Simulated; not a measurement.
Er43+, 25 electrons, occupied as [Ne] 3s2 3p5 3d7 4d1 (not the ground configuration).

Method: scalar-relativistic Kohn-Sham, BLYP, spin-polarised, spherical densities, point nucleus; open shells are filled with parallel spins first (spin-orbit coupling, left out, can overturn this in heavy ions); computed with a radial shooting solver on a logarithmic mesh with Libxc functionals.

Energy parts (eV):
total: -316577.24
kinetic: 346069.97
electron-nucleus: -712897.06
Hartree: 55535.48
exchange-correlation: -5285.63

Orbitals (lengths in bohr, moments of r in powers of bohr; <r^-3> diverges for s and p1/2; r(90%) holds 90 % of the orbital's charge):
orbital  occ.  eigenvalue (eV)  <r^-3>  r(90%)      <r>       <r^4>
1s up       1        -59742.13       -  0.0369  0.02036   8.627e-07
1s down     1        -59739.04       -  0.0369  0.02036   8.625e-07
2s up       1        -11933.44       -   0.133  0.08610   0.0001314
2s down     1        -11918.14       -   0.133  0.08604   0.0001310
2p up       3        -10830.15   14450   0.124  0.07633  0.00009929
2p down     3        -10816.76   14480   0.124  0.07626  0.00009893
3s up       1        -4238.959       -   0.316   0.2167    0.004236
3s down     1        -4218.039       -   0.316   0.2170    0.004257
3p up       3        -3903.067    3445   0.318   0.2138    0.004275
3p down     2        -3881.813    3428   0.318   0.2141    0.004302
3d up       5        -3518.923   465.5   0.294   0.1912    0.003045
3d down     2        -3495.152   464.8   0.294   0.1915    0.003072
4s up       0        -2118.023       -   0.596   0.4226     0.05545
4s down     0        -2106.036       -   0.598   0.4241     0.05631
4p up       0        -1986.375    1218   0.610   0.4286     0.06025
4p down     0        -1974.639    1208   0.612   0.4303     0.06138
4d up       1        -1833.702   164.0   0.606   0.4182     0.05773
4d down     0        -1821.807   163.0   0.610   0.4202     0.05905
4f up       0        -1699.521   43.05   0.555   0.3795     0.03926
4f down     0        -1685.962   42.41   0.559   0.3818     0.04041
5d up       0        -1132.960   79.24    1.00   0.7119      0.4515

The highest occupied level is 4d up at -1833.7 eV. The configuration is held as typed, so some empty levels lie below it. Spin moment in Bohr magnetons: 5.

Cost: the run behind this took 5.8 s of wall time on one thread (processor not recorded).
